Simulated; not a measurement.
`C[CH2][In]([F])[F]` + H₂S → `C[CH2][In]([F])[SH]` + H–F at 500 K and 1 bar (ligand exchange at the In–F bond).

Isolated molecules relaxed with PBE0-D4/def2-TZVP; ΔE leaves out vibrations. CBS: MP2 limit from def2 TZ/QZ plus the TZ coupled-cluster correction, frozen cores. This one scheme is used for every species. def2 core potentials past Kr. For In outer-core shells are correlated without core-valence functions, which leaves a few kJ/mol of doubt a bond. Each species was taken in one conformer, which may not be the lowest.

| species | CCSD(T)/CBS energy (Eh) | H − E (kJ/mol) | S (J/(mol·K)) |
| --- | --- | --- | --- |
| `C[CH2][In]([F])[F]` | -468.57870 | 226.8 | 448.3 |
| H₂S | -398.97279 | 57.0 | 224.0 |
| `C[CH2][In]([F])[SH]` | -767.16812 | 251.6 | 473.7 |
| H–F | -100.39570 | 39.4 | 188.7 |

H − E and S are ideal-gas, rigid-rotor, harmonic terms from PBE0-D4/def2-TZVP, for one conformer and one mirror image of each species. 1 Eh = 2625.50 kJ/mol, R = 8.31446 J/(mol·K).

Problem. By hand: ΔE, ΔH, ΔS and ΔG.

Solution. ΔE = (-767.16812) + (-100.39570) − (-468.57870) − (-398.97279) = -0.01233 Eh = -32.4 kJ/mol. Δ(H − E) = 251.6 + 39.4 − 226.8 − 57.0 = 7.2, so ΔH = -25.2 kJ/mol. ΔS = 473.7 + 188.7 − 448.3 − 224.0 = -9.9 J/(mol·K). ΔG = -25.2 − 500 × (-9.9)/1000 = -20.2 kJ/mol.

Problem. By hand: the equilibrium constant, and the temperature at which ΔG would vanish if ΔH and ΔS stayed fixed.

Solution. log₁₀ K = −ΔG/(RT ln 10) = 2.1. ΔG = 0 at ΔH/ΔS = 2545 K, far beyond where these terms or the molecules hold.

The number of gas molecules stays the same, so ΔS is small and ΔH decides. A doubt of 5 kJ/mol in ΔE shifts log₁₀ K by 0.5 here. Other conformers and mirror images would add mixing entropy, several J/(mol·K) or more a flexible species. Modes under 60 cm⁻¹, often nearly free rotors, make the harmonic entropy too high. These are equilibria of isolated gas molecules and say nothing of rates. Largest T1 diagnostic: 0.015 (customary marks: 0.02 for closed shells, 0.045 for open ones).

Wall times of runs on species here (2 to 11 atoms): PBE0-D4/def2-TZVP relaxation (4 runs), 0.6 s to 4.1 min each; PBE0-D4/def2-TZVP vibrational analysis (4 runs), 1.2 s to 6.2 min each. They ran on 2 to 4 threads of Arm Neoverse V1 (where recorded). Some hosts were shared with other jobs. The program was a development build.
